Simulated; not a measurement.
Species: Fm IV. Configuration: [Rn] 5f11. All-electron calculation, scalar-relativistic Kohn-Sham, LDA (Slater exchange, Perdew-Wang correlation), spin-polarised, spherical densities, finite nucleus; open shells are filled with parallel spins first (spin-orbit coupling, left out, can overturn this in heavy ions); Fermi nuclear charge, rms radius 5.89 fm (estimated from 0.836 A^(1/3) + 0.57 fm). Program: a radial shooting solver on a logarithmic mesh with Libxc functionals.

Local quantities along the radius. ELF = 1/(1 + alpha^2) is the electron localisation function; alpha = (tau - tau_W)/tau_unif compares the Pauli kinetic energy density with that of the uniform gas (summed over spins). tau is taken from the large components.

```
   r/bohr * ELF (the largest magnitude, 1, reaches the edge; | marks zero)
 0.001037 |                                                      *
 0.001394 |                                                      *
 0.001859 |                                                      *
   0.0025 |                                                      *
 0.003334 |                                                      *
 0.004483 |                                                      *
 0.005979 |                                                    *
 0.008039 |                                                *
  0.01072 |                                    *
  0.01441 |                    *
  0.01923 |                   *
  0.02585 |                                *
  0.03448 |                                        *
  0.04635 |                                  *
  0.06182 |                   *
  0.08312 |                          *
   0.1109 |                                      *
    0.149 |                         *
   0.1988 |                    *
   0.2673 |                                      *
   0.3565 |                             *
   0.4793 |                 *
   0.6392 |                                  *
   0.8594 |                           *
    1.146 |                        *
    1.541 |                             *
    2.055 |                    *
    2.763 |   *
    3.686 *
    4.955 *
```

On this mesh the ELF has minima near r = 0.017, 0.062, 0.17, 0.48, 0.99 bohr, which separate the shells, and maxima near 0.034 (0.75), 0.11 (0.70), 0.27 (0.70), 0.64 (0.63), 1.5 (0.54).

Timing: the calculation behind this needed 0.43 s of wall time on one thread (processor not recorded).
